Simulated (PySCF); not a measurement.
A structure optimised at r2SCAN-D4/def2-SVP, used in a PySCF frequency run:

```
C
C 1 1.3608
O 2 1.3954 1 98.21
C 2 1.4092 1 138.29 3 180.00
C 4 1.2189 3 152.65 2 180.00
H 5 1.0745 3 161.42 2 180.00
C 3 1.4648 2 86.58 1 0.00
H 7 1.1033 3 110.48 2 118.83
H 7 1.1033 8 110.31 3 -122.44
C 1 1.4771 2 137.54 3 180.00
H 10 1.1001 1 110.33 2 0.00
H 10 1.1046 11 107.84 1 122.53
H 10 1.1046 11 107.84 12 114.93
```
Charge 0, spin multiplicity 1.

Q: Write its SMILES, formula and point group.

A: C#CC1=C(C)CO1, C6H6O, Cs

Q: What are its rotational constants (standard atomic weights)?

A: 4.4146, 2.2085, 1.5004 GHz
